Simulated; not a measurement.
A set of 12 reactions (redistribution), with CCSD(T)/CBS values in kJ/mol:

```tsv
reaction	ΔE
`BN(C)C=C` + `OC1COB1[SiH3]` → `BB1OCC1O` + `C=CN(C)[SiH3]`	109.1
`C[CH2][Sn][Br]` + `[NH2][Cd][Cl]` → `[Cl][Sn][Br]` + `C[CH2][Cd][NH2]`	-8.9
`FC(F)(F)C1=CC(C(F)(F)F)=[O+][Zn-]([Cl])[O]1` + `C[CH2][Al]([OH])[F]` → `C[CH2][Zn][Cl]` + `[OH][Al-]1([F])[O]C(C(F)(F)F)=CC(C(F)(F)F)=[O+]1`	-109.1
`CC(=O)O[Si](Cl)(OC(C)=O)OC(C)=O` + `[F][GeH]([Cl])[Br]` → `CC(=O)O[Si](F)(OC(C)=O)OC(C)=O` + `[Cl][GeH]([Cl])[Br]`	-63.7
`F[Si](F)(S)S` + `C[CH2][Al]([OH])[SH]` → `F[Si](S)(S)S` + `C[CH2][Al]([OH])[F]`	7.6
`[AlH]1[SiH2][S]1` + `O/C=C/[SiH2]Cl` → `Cl[SiH]1[AlH][S]1` + `O/C=C/[SiH3]`	-0.8
`C[SiH](F)[O][AlH2]` + `[CH3][GaH][NH2]` → `[NH2][GaH][AlH2]` + `CO[SiH](C)F`	237.2
`BC(B)(C)F` + `C=C(O)[SiH3]` → `BC(=C)O` + `BC(C)(F)[SiH3]`	-28.0
`[NH2][Ga]([F])[O][SiH3]` + `[AlH2][SiH3]` → `[F][GaH][O][SiH3]` + `N[SiH2][AlH2]`	3.7
`[CH3][SnH2][CH2][AlH2]` + `[SiH3]BCl` → `[CH3][SnH2][BH][SiH3]` + `[AlH2][CH2]Cl`	177.4
`[BH2][GeH2][CH2][SiH3]` + `NC1C[SiH2]1` → `[NH2][GeH2][CH2][SiH3]` + `BC1C[SiH2]1`	-158.5
`C[B](F)[GeH3]` + `[F][Sc]([Cl])[O][SiH3]` → `C[B](Cl)[GeH3]` + `[F][Sc]([F])[O][SiH3]`	38.8
```

Program: an electronic-structure code. Geometries: PBE0-D4/def2-TZVP. ΔE: electronic, gas phase. CBS: MP2 limit from def2 TZ/QZ plus the TZ coupled-cluster correction, frozen cores. This one scheme is used for every species. Double bonds are as drawn, so ΔE can hold a change between cis and trans. DFT in def2-TZVPP. B3LYP here is the variant with VWN-RPA as its local correlation; programs differ in this. def2 core potentials past Kr. For Br, Cd, Ga, Ge, Sc, Sn outer-core shells are correlated without core-valence functions, which leaves a few kJ/mol of doubt a bond. Scalar relativity is left out up to krypton. Each species was taken in one conformer, which may not be the lowest.

(1) Give the mean, mean absolute and largest difference (level minus CCSD(T)/CBS, kJ/mol) for: r2SCAN-D4, PBE0-D4, B3LYP-D4, ωB97X-V, B2PLYP, r2SCAN, B3LYP, HF/def2-TZVPP, CCSD/def2-TZVPP, CCSD(T)/def2-TZVPP, MP2/def2-QZVPP, SCS-MP2/def2-QZVPP, MP2/CBS(def2), CCSD/CBS(def2). (Best estimate.)

The largest T1 diagnostic in the set is 0.016, for `[F][Sc]([F])[O][SiH3]` (customary mark 0.02).

CCSD(T)/CBS is a level of theory with its own doubt, and the functionals carry their triple-zeta basis error, so these figures describe this set and don't rank the functionals.

Answers

(1) Computed: 
| level | mean | mean absolute | largest |
| --- | --- | --- | --- |
| r2SCAN-D4 | -3.0 | 4.6 | -14.4 |
| PBE0-D4 | -3.2 | 5.4 | -21.5 |
| B3LYP-D4 | -4.8 | 5.8 | -13.0 |
| ωB97X-V | -1.3 | 4.2 | -11.6 |
| B2PLYP | -2.5 | 2.7 | -10.8 |
| r2SCAN | -3.0 | 4.6 | -14.0 |
| B3LYP | -4.1 | 6.0 | -14.9 |
| HF/def2-TZVPP | 2.0 | 12.4 | 23.5 |
| CCSD/def2-TZVPP | 0.2 | 2.5 | 3.8 |
| CCSD(T)/def2-TZVPP | -0.2 | 1.8 | -3.9 |
| MP2/def2-QZVPP | -0.9 | 6.6 | 16.0 |
| SCS-MP2/def2-QZVPP | -1.0 | 3.3 | 9.0 |
| MP2/CBS(def2) | -0.9 | 6.7 | 16.9 |
| CCSD/CBS(def2) | 0.4 | 2.3 | 5.0 |

Wall-clock times of runs on species here (3 to 23 atoms): PBE0-D4/def2-TZVPP single point (47 runs), 1.2 to 15 s each on 2 to 11 threads, plus one NVIDIA H100 GPU for 5 of the runs; r2SCAN-D4/def2-TZVPP single point (47 runs), 1.6 to 18 s each on 2 to 11 threads, plus one NVIDIA H100 GPU for 5 of the runs; CCSD(T)/def2-QZVPP single point (3 runs), 3.9 to 5.5 s each on one NVIDIA H100 GPU, with 2 threads; MP2/def2-QZVPP single point (42 runs), 3.4 to 74 s each on 2 to 11 threads, plus one NVIDIA H100 GPU for 6 of the runs; PBE0-D4/def2-TZVP relaxation (47 runs), 5.5 s to 3.9 min each on 2 to 11 threads, plus one NVIDIA H100 GPU for 7 of the runs; PBE0-D4/def2-TZVP vibrational analysis (35 runs), 18 s to 6.5 min each on 2 to 11 threads, plus one NVIDIA H100 GPU for 4 of the runs. They ran on various AMD EPYC, Arm Neoverse and Intel Xeon processors (where recorded). Some hosts and some GPUs were shared, so the times are rough. The program was a development build.
